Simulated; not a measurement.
Isolated molecules relaxed with PBE0-D4/def2-TZVP; ΔE leaves out vibrations. CCSD(T)/CBS is the MP2 limit (def2-TZVPP, def2-QZVPP) plus CCSD(T) − MP2 in def2-TZVPP, frozen cores. This one scheme is used for every species. Functionals use def2-TZVPP. Elements past krypton have def2 core potentials. For In outer-core shells are correlated without core-valence functions, which leaves a few kJ/mol of doubt a bond. Each species was taken in one conformer, which may not be the lowest.

`CC[O][In]([F])[F]` + NH₃ → `[NH2][In]([F])[F]` + ethanol  (ligand exchange at the In–O bond)

```tsv
species	BLYP energy (Eh)
`CC[O][In]([F])[F]`	-544.37429
NH₃	-56.56118
`[NH2][In]([F])[F]`	-445.89070
`CCO`	-155.04230
```

**Question.** Work out ΔE.

**Answer.** ΔE = (-445.89070) + (-155.04230) − (-544.37429) − (-56.56118) = 0.00247 Eh = +0.07 eV. CCSD(T)/CBS gives +0.10 eV.

**Question.** What do rigid-rotor, harmonic-oscillator terms from PBE0-D4/def2-TZVP frequencies (298.15 K, 1 bar) make of the CCSD(T)/CBS value? (Best estimate.)

**Answer.** The calculation gave: ΔZPE = +0.03 eV, ΔH = +0.10 eV, ΔS = 12 J/(mol·K), ΔG = +0.06 eV. Modes under 50 cm⁻¹ make the entropy rough.

Largest T1 diagnostic among the species: 0.017.

From r2SCAN to r2SCAN0 (25 % exact exchange), in def2-TZVPP and without D4, ΔE moves by −0.06 eV. Leaving LDA and LC-ωPBE aside and taking each functional with its dispersion term where it has one, the values, not all of them listed here, spread over 0.13 eV, from PBE-QIDH to B97M-V. The D4 term adds +0.06 eV with B3LYP and +0.03 eV with PBE0; it sums over pairs of atoms, weighted by their polarisabilities, and B3LYP, whose exchange is more repulsive, gets the larger term.

B3LYP here is the variant with VWN-RPA as its local correlation; programs differ in this.

Wall-clock times of runs on species here (4 to 11 atoms): LC-wPBE/def2-TZVPP single point (2 runs), 0.75 to 3.1 s each; B97M-V/def2-TZVPP single point (4 runs), 1.2 to 13 s each; PBE0-D4/def2-TZVP relaxation (4 runs), 2.4 to 71 s each; PBE0-D4/def2-TZVP vibrational analysis (4 runs), 7.5 s to 3.6 min each. They ran on 2 to 4 threads of AMD EPYC 7R13 or Arm Neoverse V2 (where recorded). Some hosts were shared with other jobs. The program was a development build.
